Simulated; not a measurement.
Consider the formal exchange of groups at a Ta–F bond: `[NH]=[Ta]([NH2])([NH2])[F]` + `CSC(C)N` → `[NH]=[Ta]([NH2])([NH2])[NH2]` + `CSC(C)F`.

Computed with an electronic-structure code on PBE0-D4/def2-TZVP structures; ΔE is electronic, products minus reactants. CBS: MP2 limit from def2 TZ/QZ plus the TZ coupled-cluster correction, frozen cores. Functionals use def2-TZVPP. B3LYP here is the variant with VWN-RPA as its local correlation; programs differ in this. def2 core potentials past Kr. For Ta outer-core shells are correlated without core-valence functions, which leaves a few kJ/mol of doubt a bond. One conformer a species, not always the lowest.

`[NH]=[Ta]([NH2])([NH2])[F]`:

Z-matrix (Å, degrees):
```
Ta
N 1 1.983
N 1 1.983 2 112.2
N 1 1.767 2 105.7 3 -114.7
F 1 1.903 2 109.3 3 121.4
H 2 1.008 1 125.3 3 113.9
H 2 1.010 1 124.5 3 -60.2
H 3 1.011 1 124.5 2 60.2
H 3 1.008 1 125.3 2 -113.9
H 4 1.006 1 168.9 2 -120.4
```

`CSC(C)N`:

Z-matrix (Å, degrees):
```
C
S 1 1.795
H 1 1.090 2 107.1
H 1 1.092 2 111.9 3 118.3
H 1 1.092 2 111.3 3 -118.4
C 2 1.842 1 100.0 3 176.9
N 6 1.436 2 116.1 1 60.9
C 6 1.515 2 106.6 1 -175.7
H 6 1.094 2 106.1 1 -58.8
H 7 1.011 6 111.8 2 -63.0
H 7 1.014 6 110.6 2 57.1
H 8 1.094 6 110.5 2 -64.0
H 8 1.091 6 109.5 2 176.9
H 8 1.091 6 111.1 2 56.0
```

`[NH]=[Ta]([NH2])([NH2])[NH2]`:

Cartesian coordinates in Å:
```
N -1.843 -0.652 -0.041
Ta -0.173 -0.061 -0.004
N -0.100 1.727 -0.894
N 0.994 -1.360 -0.977
N 0.412 0.095 1.901
H -2.791 -0.986 -0.062
H 0.718 2.095 -1.357
H -0.901 2.297 -1.118
H 1.976 -1.493 -0.784
H 0.664 -2.099 -1.579
H 1.115 0.743 2.226
H -0.070 -0.306 2.690
```

`CSC(C)F`:

Cartesian coordinates in Å:
```
C -0.782 1.511 -0.639
S 0.510 1.368 0.604
C 1.027 -0.338 0.393
C -0.069 -1.369 0.473
F 1.692 -0.507 -0.815
H -0.418 1.177 -1.611
H -1.685 0.967 -0.362
H -1.021 2.573 -0.705
H 1.764 -0.485 1.189
H -0.793 -1.231 -0.331
H -0.585 -1.298 1.431
H 0.362 -2.368 0.374
```

```
             level  ΔE (kJ/mol)
          B3LYP-D4        112.2
               PBE        114.0
     HF/def2-TZVPP        110.0
SCS-MP2/def2-TZVPP        115.0
```

Question: What does CCSD(T)/CBS give? (Estimate.)

Answer: the program gave: +111.0 kJ/mol. The listed levels differ from it by 1.2, 3.0, -1.0, 4.0 kJ/mol.

Largest T1 diagnostic among the species: 0.018.

CCSD(T)/CBS has its own doubt, a few kJ/mol and more with outer-core shells, so smaller differences from it don't rank the levels.

Wall times of runs on species here (10 to 14 atoms): PBE0-D4/def2-TZVPP single point (4 runs), 2.4 to 6 s each on 2 to 4 threads, plus one NVIDIA H100 GPU for one of the runs; B3LYP-D4/def2-TZVPP single point (4 runs), 3.5 to 8.5 s each on 2 to 4 threads, plus one NVIDIA H100 GPU for one of the runs; PBE0-D4/def2-TZVP vibrational analysis (2 runs), 1.8 to 2.3 min each on 2 to 4 threads, plus one NVIDIA H100 GPU for one of the runs; CCSD(T)/def2-TZVPP single point (4 runs), 13 s to 6.3 min each on 2 to 4 threads, plus one NVIDIA H100 GPU for one of the runs. They ran on various AMD EPYC and Arm Neoverse processors. The hosts and some GPUs were shared, and the program was a development build.
